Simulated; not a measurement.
Results of a calculation; reference values are marked as such.
Q: Neutral mendelevium, configuration [Rn] 5f13 7s2. Level of theory: scalar-relativistic Kohn-Sham, r2SCAN, spin-polarised, spherical densities, finite nucleus; open shells are filled with parallel spins first (spin-orbit coupling, left out, can overturn this in heavy ions); meta-GGA in the generalised Kohn-Sham scheme; Fermi nuclear charge, rms radius 5.89 fm (estimated from 0.836 A^(1/3) + 0.57 fm); hard spherical wall at 1.5 bohr (a radial shooting solver on a logarithmic mesh with Libxc functionals). Some entries of the table are withheld. Estimate them.

orbital,occ.,eigenvalue (hartree),<1/r> (bohr^-1),<r^2> (bohr^2)
1s down,1,-5370.658,146.7,0.0001988
1s up,1,-5370.658,146.7,0.0001988
2s up,1,-1037.260,34.68,0.002930
2s down,1,-1037.260,34.68,0.002930
2p up,3,-828.0994,27.27,0.002775
2p down,3,-828.0992,27.27,0.002775
3s up,1,-264.4800,12.65,0.01882
3s down,1,-264.4700,12.65,0.01882
3p up,3,-207.4945,10.60,0.02107
3p down,3,-207.4837,10.60,0.02107
3d up,5,-164.8824,9.704,0.01774
3d down,5,-164.8741,9.704,0.01774
4s up,1,-66.06610,5.525,0.08555
4s down,1,-66.06159,5.524,0.08556
4p up,3,-47.55112,4.727,0.1029
4p down,3,-47.54871,4.726,0.1029
4d up,5,-31.27603,4.250,0.1119
4d down,5,-31.27284,4.250,0.1119
4f up,7,-14.88485,3.896,0.1069
4f down,7,-14.87705,3.896,0.1069
5s up,1,-10.76298,2.483,0.3655
5s down,1,-10.73868,2.485,0.3651
5p up,3,-5.13592,2.079,0.4788
5p down,3,-5.10310,2.080,0.4784
5d up,5,0.20927,1.757,0.6130
5d down,5,0.24620,1.758,0.6128
6s up,1,3.91461,1.477,0.9676
6s down,1,3.94357,1.475,0.9683
5f up,7,5.49224,1.480,0.7644
5f down,6,5.52962,1.480,0.7646
6p up,3,6.87220,1.499,0.9949
6p down,3,6.89693,1.498,0.9956
6d up,0,10.56831,1.577,(1)
6d down,0,10.59060,1.576,(2)
6f up,0,(3),1.660,0.8850
6f down,0,(4),1.660,0.8849
7s up,1,(5),1.773,0.9500
7s down,1,(6),1.773,0.9498
7p up,0,22.77174,1.782,0.9298
7p down,0,22.79322,1.782,0.9295

A: 
(1) 6d up <r^2> (bohr^2): 0.9665
(2) 6d down <r^2> (bohr^2): 0.9669
(3) 6f up eigenvalue (hartree): 14.98034
(4) 6f down eigenvalue (hartree): 15.00213
(5) 7s up eigenvalue (hartree): 18.71225
(6) 7s down eigenvalue (hartree): 18.73323

The calculation behind this took 0.33 s on one thread (processor not recorded).
